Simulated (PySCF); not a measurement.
Field gradients from PBE0/pcSseg-1 densities (PySCF, non-relativistic) at GFN2-xTB geometries, isolated species, one conformer each; χzz is the principal value of largest magnitude, with Q(14N) = 0.02044 b, Q(35Cl) = −0.0817 b, Q(17O) = −0.0256 b. GFN2-xTB bond lengths can be off by several hundredths of an ångström, more for odd bonds, and the gradients follow them. These gradients aren't converged with respect to the basis.

(1) These 14N couplings (χzz in MHz, η) are listed in rising order: (-5.578, 0.05); (-5.301, 0.14); (-4.903, 0.15); (-4.538, 0.29); (-4.306, 0.33); (-3.502, 0.22). Assign them to: N1 (primary amine nitrogen) in `[NH2:1][CH2:2][SiH:3]1[NH:4][CH2:5][CH2:6][NH:7]1`; the nitrile nitrogen of `C/C=C(/F)C[C@H](F)C#N`; N5 (silicon-bound nitrogen) in `[N:1]#[C:2][CH2:3][Si@H:4]([NH2:5])[NH:6][SiH3:7]`; the pyrrole-type nitrogen of `COc1cn(C)cc1Cl`; the silicon-bound nitrogen of `C[SiH2][SiH2][Si@](C)(O)[SiH2]N`; N1 (cyano nitrogen) in `[N:1]#[C:2][Si@H:3]([NH2:4])[NH:5][CH2:6][SiH3:7]`.

(2) Rank these 35Cl sites by the size of the quadrupole coupling, smallest first.
A. The alkyl chlorine of `ClC[SiH]1CCCC1`
B. The aryl chlorine of `Clc1cc2cccccc-2c1`
C. The alkyl chlorine of `FC(F)O[C@@]1(C(F)(F)F)C[C@H]1Cl`

(3) These 17O couplings (χzz in MHz, η) are listed in rising order: (-12.09, 0.77); (-9.244, 0.51); (9.753, 0.02). Assign them to: the silanol oxygen of `C[SiH2][SiH2][Si@](C)(O)[SiH2]N`; the amide oxygen of `C=C(Cl)/C=C\CC(N)=O`; the ether oxygen of `FC(F)O[C@@]1(C(F)(F)F)C[C@H]1Cl`.

Results:

(1) -5.578 MHz, η 0.05: N1 (cyano nitrogen) in `[N:1]#[C:2][Si@H:3]([NH2:4])[NH:5][CH2:6][SiH3:7]`; -5.301 MHz, η 0.14: N1 (primary amine nitrogen) in `[NH2:1][CH2:2][SiH:3]1[NH:4][CH2:5][CH2:6][NH:7]1`; -4.903 MHz, η 0.15: the nitrile nitrogen of `C/C=C(/F)C[C@H](F)C#N`; -4.538 MHz, η 0.29: the silicon-bound nitrogen of `C[SiH2][SiH2][Si@](C)(O)[SiH2]N`; -4.306 MHz, η 0.33: N5 (silicon-bound nitrogen) in `[N:1]#[C:2][CH2:3][Si@H:4]([NH2:5])[NH:6][SiH3:7]`; -3.502 MHz, η 0.22: the pyrrole-type nitrogen of `COc1cn(C)cc1Cl`.

(2) B (73.37 MHz), A (77.01 MHz), C (81.15 MHz).

(3) -12.09 MHz, η 0.77: the ether oxygen of `FC(F)O[C@@]1(C(F)(F)F)C[C@H]1Cl`; -9.244 MHz, η 0.51: the silanol oxygen of `C[SiH2][SiH2][Si@](C)(O)[SiH2]N`; 9.753 MHz, η 0.02: the amide oxygen of `C=C(Cl)/C=C\CC(N)=O`.

All sites together:

| nucleus | site | Vzz (au) | η | χzz (MHz) |
| --- | --- | --- | --- | --- |
| 14N | N1 (primary amine nitrogen) in [NH2:1][CH2:2][SiH:3]1[NH:4][CH2:5][CH2:6][NH:7]1 | -1.104 | 0.14 | -5.301 |
| 14N | the nitrile nitrogen of C/C=C(/F)C[C@H](F)C#N | -1.021 | 0.15 | -4.903 |
| 14N | N5 (silicon-bound nitrogen) in [N:1]#[C:2][CH2:3][Si@H:4]([NH2:5])[NH:6][SiH3:7] | -0.897 | 0.33 | -4.306 |
| 14N | the pyrrole-type nitrogen of COc1cn(C)cc1Cl | -0.729 | 0.22 | -3.502 |
| 14N | the silicon-bound nitrogen of C[SiH2][SiH2][Si@](C)(O)[SiH2]N | -0.945 | 0.29 | -4.538 |
| 14N | N1 (cyano nitrogen) in [N:1]#[C:2][Si@H:3]([NH2:4])[NH:5][CH2:6][SiH3:7] | -1.162 | 0.05 | -5.578 |
| 35Cl | the alkyl chlorine of ClC[SiH]1CCCC1 | 4.012 | 0.02 | -77.01 |
| 35Cl | the aryl chlorine of Clc1cc2cccccc-2c1 | 3.822 | 0.13 | -73.37 |
| 35Cl | the alkyl chlorine of FC(F)O[C@@]1(C(F)(F)F)C[C@H]1Cl | 4.227 | 0.01 | -81.15 |
| 17O | the silanol oxygen of C[SiH2][SiH2][Si@](C)(O)[SiH2]N | 1.537 | 0.51 | -9.244 |
| 17O | the amide oxygen of C=C(Cl)/C=C\CC(N)=O | -1.621 | 0.02 | 9.753 |
| 17O | the ether oxygen of FC(F)O[C@@]1(C(F)(F)F)C[C@H]1Cl | 2.011 | 0.77 | -12.09 |

Cost: 10 timed runs behind this (PBE0/pcSseg-1 NMR shielding; inputs of 16 to 23 atoms) took 23 s to 2.2 min of wall time each (median 59 s), on one thread of various Arm Neoverse and Intel Xeon processors. The hosts were shared, so the times are rough.
